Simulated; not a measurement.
Cd6+, configuration [Kr] 4d6. Calculated with a radial shooting solver on a logarithmic mesh with Libxc functionals: Dirac Kohn-Sham, BP86, spin-unpolarised, spherical densities, point nucleus; open shells fill j = l - 1/2 first.

Normalised radial functions P(r) = r R(r) (large component), r in bohr:

```
   r/bohr * 3d3/2 (the largest magnitude, 1.76, reaches the edge; | marks zero)
 0.003642 *
 0.004173 *
 0.004819 *
 0.005521 *
 0.006377 *
 0.007306 *
  0.00837 *
 0.009666 *
  0.01107 *
  0.01269 *
  0.01465 *
  0.01679 *
  0.01923 |*
  0.02221 |*
  0.02545 |*
  0.02916 | *
  0.03367 | *
  0.03858 |  *
   0.0442 |   *
  0.05104 |     *
  0.05848 |       *
    0.067 |          *
  0.07737 |              *
  0.08864 |                  *
   0.1024 |                       *
   0.1173 |                            *
   0.1344 |                                  *
   0.1552 |                                        *
   0.1778 |                                              *
   0.2037 |                                                  *
   0.2352 |                                                     *
   0.2695 |                                                      *
   0.3088 |                                                    *
   0.3566 |                                                *
   0.4086 |                                          *
   0.4681 |                                   *
   0.5406 |                          *
   0.6193 |                   *
   0.7096 |            *
   0.8195 |       *
   0.9388 |   *
    1.076 | *
    1.242 |*
    1.423 *
    1.644 *
    1.883 *
    2.157 *
    2.491 *
    2.854 *
     3.27 *
    3.777 *
    4.327 *
    4.957 *
    5.725 *
    6.559 *
```

3d3/2: eigenvalue -495.42 eV, 0 radial nodes, <r> = 0.332 bohr, 90 % of the charge inside 0.525 bohr.

Cost: the calculation behind this took 0.13 s of wall time on one thread (processor not recorded).
